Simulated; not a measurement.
Relaxation path of H6Si4 (drawn as [SiH]/[SiH]=[SiH]\[SiH3]). Calculation: PBE0/def2-TZVP, restricted.

```xyz
10

Si    -0.2855     0.5081     1.0574
Si     1.5801    -0.2366     0.7849
Si     2.0685    -1.3709    -1.0763
Si    -1.8579     0.1686    -0.4916
H     -0.6020     1.2736     2.2721
H      2.6222     0.0059     1.7934
H      3.0785    -0.6309    -1.8472
H     -2.3269     1.4645    -1.0042
H     -1.2923    -0.6206    -1.5959
H     -2.9847    -0.5617     0.1073
```
Charge 0, spin multiplicity 1.

Energy above the end point at the optimiser's evaluations (trial steps that it rejected included):

(evaluation, kcal/mol): (1, 34.62); (4, 17.28); (7, 15.12); (10, 14.98); (12, 14.91); (15, 14.90); (18, 14.89); (21, 14.85); (24, 13.92); (27, 9.43); (29, 8.47); (32, 7.73); (35, 7.68); (38, 4.41); (41, 0.45); (44, 0.13); (46, 0.03); (49, 0.02); (52, 0.00); (55, 0.00)

Distances along the way (Å):

```tsv
evaluation	Si1–Si3	Si2–H7
1	3.69	3.05
11	3.63	2.79
22	3.49	2.79
33	2.54	2.59
44	2.47	1.65
55	2.46	1.65
```

Outcome: it rearranges (formed Si1–Si3, Si2–H7); minimum (C1). On the way the run lingered on a plateau 14.9 kcal/mol above its end. Another start of this set ends 24.5 kcal/mol lower at this level ([SiH]1=[SiH][SiH2][SiH2]1; C2v).
